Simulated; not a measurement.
Valence configurations of the einsteinium ion Es3+ (all share [Rn]). Method: Dirac Kohn-Sham, PBE, spin-unpolarised, spherical densities, finite nucleus; open shells fill j = l - 1/2 first; Fermi nuclear charge, rms radius 5.85 fm (estimated from 0.836 A^(1/3) + 0.57 fm); computed with a radial shooting solver on a logarithmic mesh with Libxc functionals. Energies are relative to 5f10; eigenvalues in eV.

\begin{tabular}{lrrrrrr}
valence & E (eV) & e(5f5/2) & e(5f7/2) & e(6d3/2) & e(7p1/2) & e(7s1/2) \\ \hline
5f10 & 0.000 & -34.445 & -32.544 & - & - & - \\
5f9.5 6d0.5 & 4.592 & -36.668 & -34.721 & -24.847 & - & - \\
5f8 7p2 & 37.982 & -49.983 & -47.871 & - & -23.114 & - \\
5f9 7p1 & 16.174 & -42.067 & -40.060 & - & -21.133 & - \\
5f9 7s1 & 10.594 & -41.124 & -39.121 & - & - & -26.182 \\
5f9 6d1 & 9.883 & -38.931 & -36.937 & -25.637 & - & - \\
5f8.5 6d1.5 & 15.899 & -41.229 & -39.187 & -26.416 & - & - \\
5f6.5 6d3.5 & 47.606 & -50.692 & -48.461 & -29.434 & - & - \\
5f8 6d1 7p1 & 29.895 & -46.758 & -44.658 & -29.422 & -21.753 & - \\
5f9.5 7p0.5 & 7.408 & -38.212 & -36.258 & - & -20.110 & - \\
\end{tabular}

NIST lists [Rn] 5f10 as the ground configuration; this level of theory agrees among the configurations tried. The energies are those of spherical spin-averaged densities, not of single terms.

Timing: 10 timed runs behind this took 0.16 to 0.21 s of wall time each (median 0.18 s), on one thread (processor not recorded).
